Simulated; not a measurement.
The numbers below are computed, except where a source is named.
Fe2+, 24 electrons, occupied as [Ar] 3d6. Level of theory: non-relativistic Kohn-Sham, r2SCAN, spin-unpolarised, spherical densities, point nucleus; meta-GGA in the generalised Kohn-Sham scheme (a radial shooting solver on a logarithmic mesh with Libxc functionals).

Normalised radial functions P(r) = r R(r), r in bohr:

| r | 2s | 3p |
|---|---|---|
| 0.003556 | 0.2553 | 0.0023 |
| 0.004009 | 0.2844 | 0.0030 |
| 0.004521 | 0.3163 | 0.0037 |
| 0.005097 | 0.3511 | 0.0047 |
| 0.005793 | 0.3917 | 0.0060 |
| 0.006531 | 0.4329 | 0.0076 |
| 0.007364 | 0.4772 | 0.0095 |
| 0.008303 | 0.5245 | 0.0120 |
| 0.009362 | 0.5744 | 0.0150 |
| 0.01056 | 0.6266 | 0.0188 |
| 0.012 | 0.6841 | 0.0239 |
| 0.01353 | 0.7388 | 0.0297 |
| 0.01525 | 0.7930 | 0.0370 |
| 0.0172 | 0.8451 | 0.0458 |
| 0.01939 | 0.8933 | 0.0566 |
| 0.02186 | 0.9351 | 0.0697 |
| 0.02484 | 0.9693 | 0.0867 |
| 0.02801 | 0.9882 | 0.1058 |
| 0.03158 | 0.9904 | 0.1284 |
| 0.03561 | 0.9716 | 0.1550 |
| 0.04015 | 0.9274 | 0.1858 |
| 0.04563 | 0.8473 | 0.2236 |
| 0.05145 | 0.7371 | 0.2637 |
| 0.05801 | 0.5897 | 0.3080 |
| 0.06541 | 0.4034 | 0.3558 |
| 0.07375 | 0.1783 | 0.4060 |
| 0.08315 | -0.0828 | 0.4567 |
| 0.0945 | -0.3938 | 0.5085 |
| 0.1066 | -0.7050 | 0.5511 |
| 0.1201 | -1.0209 | 0.5837 |
| 0.1355 | -1.3241 | 0.6012 |
| 0.1527 | -1.5953 | 0.5982 |
| 0.1722 | -1.8145 | 0.5689 |
| 0.1957 | -1.9707 | 0.5032 |
| 0.2207 | -2.0303 | 0.4056 |
| 0.2488 | -1.9993 | 0.2720 |
| 0.2805 | -1.8805 | 0.1044 |
| 0.3163 | -1.6863 | -0.0912 |
| 0.3595 | -1.4198 | -0.3207 |
| 0.4053 | -1.1424 | -0.5414 |
| 0.457 | -0.8670 | -0.7501 |
| 0.5152 | -0.6185 | -0.9302 |
| 0.5809 | -0.4135 | -1.0659 |
| 0.655 | -0.2569 | -1.1448 |
| 0.7444 | -0.1411 | -1.1600 |
| 0.8394 | -0.0732 | -1.1125 |
| 0.9464 | -0.0343 | -1.0149 |
| 1.067 | -0.0144 | -0.8812 |
| 1.203 | -0.0054 | -0.7278 |
| 1.356 | -0.0017 | -0.5707 |
| 1.542 | -0.0004 | -0.4144 |
| 1.738 | -0.0001 | -0.2885 |
| 1.96 | 0.0000 | -0.1881 |
| 2.21 | 0.0000 | -0.1141 |
| 2.491 | 0.0000 | -0.0639 |
| 2.809 | 0.0000 | -0.0327 |
| 3.193 | 0.0000 | -0.0144 |
| 3.6 | 0.0000 | -0.0059 |
| 4.059 | 0.0000 | -0.0021 |

2s: eigenvalue -833.39 eV, 1 radial node at r = 0.0802 bohr, <r> = 0.269 bohr, 90 % of the charge inside 0.417 bohr. 3p: eigenvalue -79.813 eV, 1 radial node at r = 0.300 bohr, <r> = 0.862 bohr, 90 % of the charge inside 1.33 bohr.

Timing: the calculation behind this took 0.07 s of wall time on one thread of Intel Xeon Platinum 8375C. The host was shared, so the time is rough.
